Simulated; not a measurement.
```yaml
crystal:
  periodic: [true, true, true]
  atoms:
    - {symbol: C, position_ang: [-1.045734, 1.178627, -1.250066]}
    - {symbol: Al, position_ang: [-0.391267, 0.517500, 0.490248]}
    - {symbol: C, position_ang: [1.462634, 0.909727, 1.040945]}
    - {symbol: P, position_ang: [-0.163962, -1.968874, -0.050034]}
    - {symbol: H, position_ang: [-1.982251, 0.705728, -1.561047]}
    - {symbol: H, position_ang: [-1.245006, 2.254601, -1.186025]}
    - {symbol: H, position_ang: [-0.316951, 1.042692, -2.055477]}
    - {symbol: H, position_ang: [-1.475742, 0.245296, 1.645832]}
    - {symbol: H, position_ang: [1.540524, 1.955286, 1.360722]}
    - {symbol: H, position_ang: [1.794413, 0.299334, 1.886380]}
    - {symbol: H, position_ang: [2.182672, 0.776751, 0.227249]}
    - {symbol: H, position_ang: [0.244500, -2.835642, 0.984643]}
    - {symbol: H, position_ang: [0.705438, -2.442635, -1.056381]}
    - {symbol: H, position_ang: [-1.322368, -2.667694, -0.447988]}
basis:
  gaussian: {orbitals: "6-31++G**"}
magnetization: {spin_polarized: true, initial_magnetization: 0}
hamiltonian: {xc: {name: r2SCAN}, dispersion: d4}
output: {forces: true}
```

```sh
$ dft run in.yaml --threads 4 --pin off --events-out ev --progress --plain --max-ram 10444MiB
```

It prints (some lines left out):

```
Error: YAML parse error: error: line 2 column 3: crystal: missing field `lattice` (a structure is typed as `lattice` and `atoms`, a molecule's as `atoms` in Å alone, or read from a run's directory, `checkpoint`)
 --> <input>:2:3
1 | crystal:
2 |   periodic: [true, true, true]
3 |   atoms:
4 |     - {symbol: C, position_ang: [-1.045734, 1.178627, -1.250066]}
```

In this input the molecule is marked periodic without a cell. The program refused the input.
